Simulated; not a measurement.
Program: an electronic-structure code.

Input:

```yaml
crystal:
  periodic: [false, false, false]
  atoms:
    - { symbol: Sn, position_ang: [-0.22817, 0.31384, -0.160001] }
    - { symbol: O, position_ang: [-0.240606, -0.18794, 1.758852] }
    - { symbol: H, position_ang: [-0.715721, 0.368578, 2.356783] }
    - { symbol: H, position_ang: [1.387457, 0.630405, -0.586545] }
    - { symbol: H, position_ang: [-1.200214, 1.716167, -0.297774] }
    - { symbol: H, position_ang: [-0.90053, -0.996303, -1.012549] }
    - { symbol: S, position_ang: [1.853066, -2.944094, 1.474026] }
    - { symbol: H, position_ang: [0.842091, -3.80709, 1.354322] }
    - { symbol: H, position_ang: [1.102728, -1.984061, 2.025685] }
basis:
  gaussian: { orbitals: def2-SVP }
hamiltonian:
  xc: hf
neb:
  order_check: false
  images: 1
  f_tol: 0.03
  max_iterations: 8
  climbing: true
  final_atoms:
    - { symbol: Sn, position: [0.43827605, -0.33219253, -0.46535959] }
    - { symbol: O, position: [-1.13035338, -0.60371196, 2.54315442] }
    - { symbol: H, position: [-0.93179796, 0.02292784, 3.2226903] }
    - { symbol: H, position: [1.25787306, -0.29696566, -1.96752552] }
    - { symbol: H, position: [0.44390726, 1.21092038, 0.24561737] }
    - { symbol: H, position: [-1.11079229, -0.99963005, -0.67106016] }
    - { symbol: S, position: [1.76644435, -1.74225798, 1.04138238] }
    - { symbol: H, position: [1.62790638, -2.87819712, 0.34971036] }
    - { symbol: H, position: [-0.46136246, -1.27139092, 2.61418943] }
  initial_path: idpp
```

Run as:

```bash
$ dft run input.yaml --threads 1 --pin off --max-ram 2048MiB --backend cpu --events-out ev --progress --plain --runs-dir out
```

Question: What does the program answer?

Answer: The input was rejected before any iteration.

```
Error: 9 input errors — fix all and re-run
  1. invalid value for `neb.final_atoms`: atom 0 takes position alone, and under basis.gaussian position_ang alone
  2. invalid value for `neb.final_atoms`: atom 1 takes position alone, and under basis.gaussian position_ang alone
  3. invalid value for `neb.final_atoms`: atom 2 takes position alone, and under basis.gaussian position_ang alone
  4. invalid value for `neb.final_atoms`: atom 3 takes position alone, and under basis.gaussian position_ang alone
  5. invalid value for `neb.final_atoms`: atom 4 takes position alone, and under basis.gaussian position_ang alone
  6. invalid value for `neb.final_atoms`: atom 5 takes position alone, and under basis.gaussian position_ang alone
  7. invalid value for `neb.final_atoms`: atom 6 takes position alone, and under basis.gaussian position_ang alone
  8. invalid value for `neb.final_atoms`: atom 7 takes position alone, and under basis.gaussian position_ang alone
  9. invalid value for `neb.final_atoms`: atom 8 takes position alone, and under basis.gaussian position_ang alone
```

Cost: the run behind this (9 atoms in its input) lasted 0.02 s of wall time on one thread of AMD EPYC 9R45 (Zen 5). The host was shared with other jobs. The program was a development build.
